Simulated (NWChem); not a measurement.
|  | SMILES | formula | geometry optimised at |
|---|---|---|---|
| A | O[SiH2]C#C[SiH3] | C2H6OSi2 | PBE0/def2-SVP |
| B | [F][Ti]([Cl])([Cl])[Cl] | TiCl3F | PBE0/def2-SVP |
| C | [F][Nb]([F])(=[NH])[NH2] | NbN2H3F2 | PBE0/def2-SVP |
| D | O=C(O)[Si@H](O)F | CH3FO3Si | PBE-D3(BJ)/def2-SVP |

**Question.** Rank by dipole moment, lowest first, as NWChem gives it at B3LYP/def2-SVP; def2 core potentials past Kr. Flexible species stand in one conformer each, which need not be the lowest.

**Answer.** B (0.17 D), A (1.42 D), D (2.21 D), C (2.68 D)
